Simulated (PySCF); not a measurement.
- GFN2-xTB geometry
- shieldings: GIAO PBE0/pcSseg-1
- code: PySCF 2.14.0 with density-fitted response routines
- fast rotation and ring inversion assumed for equivalent nuclei, one computed conformer, non-relativistic, no solvent model

Chemical shifts δ = σref − σ; TMS for ¹H (31.72 ppm), ¹³C (186.93 ppm), all at this level. Acid and N–H amide carbonyl carbons lie up to 10 ppm further downfield in solution (hydrogen bonding). Shifts are as computed. Against solution values, carbons near 30 ppm lie about +3 ppm off and those near 130 ppm about +5 ppm; carbons on Cl a further +6 ppm (rms about the fit 2.1 ppm; single classes can miss by 10 ppm). Of 1328 compounds with measured shifts, 309 miss one by over three times the rms of a fit or turn the order of signals round; such compounds aren't used in these exercises. Signals without a measured value on file couldn't be tested in this way; 1H shifts scatter by 0.2 ppm about their fit, and single ones miss by 0.5 ppm. Carbons bonded to Cl come out too deshielded. OH and NH positions are gas-phase values without hydrogen bonding to other molecules.

**Question.** Order these molecules by the shift of their most deshielded carbon-bound hydrogen, lowest δ first.
A. O=CC#C[C@H]1C[C@H](Cl)C1
B. C=CC(=O)OC1CC1
C. FC(F)(F)OCCCl
D. CC(C)C#CC(=O)O

**Answer.** D (2.66 ppm, hydrogen on a propargylic sp3 CH), C (4.35 ppm, hydrogen on an sp3 CH2 bonded to O), B (6.98 ppm, hydrogen on a β carbon of a C=C–C=O unit), A (9.55 ppm, hydrogen on an aldehyde carbonyl carbon).

**Question.** Order these molecules by the shift of their most shielded carbon-bound hydrogen, lowest δ first.
A. CC(C)C#CC(=O)O
B. C=CC(=O)OC1CC1
C. FC(F)(F)OCCCl
D. O=CC#C[C@H]1C[C@H](Cl)C1

**Answer.** B (0.70 ppm, hydrogen on a three-membered-ring carbon), A (1.32 ppm, hydrogen on a methyl carbon), D (2.75 ppm, hydrogen on an sp3 CH2 in a ring), C (3.86 ppm, hydrogen on an sp3 CH2 bonded to Cl).

**Question.** How many ¹³C and ¹H signals does each give (equivalence by symmetry and fast rotation, but not about amide C–N or C=N bonds)? `FC(F)(F)OCCCl`, `CC(C)C#CC(=O)O`, `C=CC(=O)OC1CC1`, `O=CC#C[C@H]1C[C@H](Cl)C1`

**Answer.** FC(F)(F)OCCCl: 3 C, 2 H; CC(C)C#CC(=O)O: 5 C, 3 H; C=CC(=O)OC1CC1: 5 C, 6 H; O=CC#C[C@H]1C[C@H](Cl)C1: 6 C, 5 H.

Timing: 4 timed runs behind this (PBE0/pcSseg-1 NMR shielding; inputs of 12 to 16 atoms) took 13 to 45 s of wall time each, on one thread of various AMD EPYC, Arm Neoverse and Intel Xeon processors. The hosts were shared with other jobs, which can slow a run.
